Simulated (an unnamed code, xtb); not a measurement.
One start relaxed at several levels (xtb for GFN2-xTB, else the unnamed code in def2-TZVP with def2 ECPs; the unnamed code runs restricted): ZrBr4 (intended: SMILES [Br][Zr]([Br])([Br])[Br]), every atom displaced at random, sigma 0.10 A.

```xyz
5

Zr     0.1131     0.0079    -0.2049
Br    -0.0763     0.3139    -2.4978
Br     0.4689     2.1717     1.1415
Br    -2.3931    -0.9008     0.8983
Br     1.8875    -1.5927     0.6630
```
Charge 0, spin multiplicity 1.

Bonds are judged by distance (1.2 times the sum of covalent radii, 1.32 for bridging hydrogen, 1.5 where pieces are held stiffly; atoms across a flat four-ring of two O, N, S or halogen bridges, and doubly bridged s-block atoms, are not joined).

```json
[
 {"level": "GFN2-xTB", "first stationary point": "minimum", "lowering from it (kcal/mol)": "0.0", "final structure": "same bonds", "point group": "Td", "Br–Zr bonds (Å)": "2.485", "lowest mode (cm⁻¹)": "49", "rough cost (core-s, shared machine)": "-"},
 {"level": "PBE", "first stationary point": "minimum", "lowering from it (kcal/mol)": "0.0", "final structure": "same bonds", "point group": "Td", "Br–Zr bonds (Å)": "2.483 to 2.484", "lowest mode (cm⁻¹)": "59", "rough cost (core-s, shared machine)": "400"},
 {"level": "PBE0", "first stationary point": "minimum", "lowering from it (kcal/mol)": "0.0", "final structure": "same bonds", "point group": "Td", "Br–Zr bonds (Å)": "2.469", "lowest mode (cm⁻¹)": "60", "rough cost (core-s, shared machine)": "1000"}
]
```
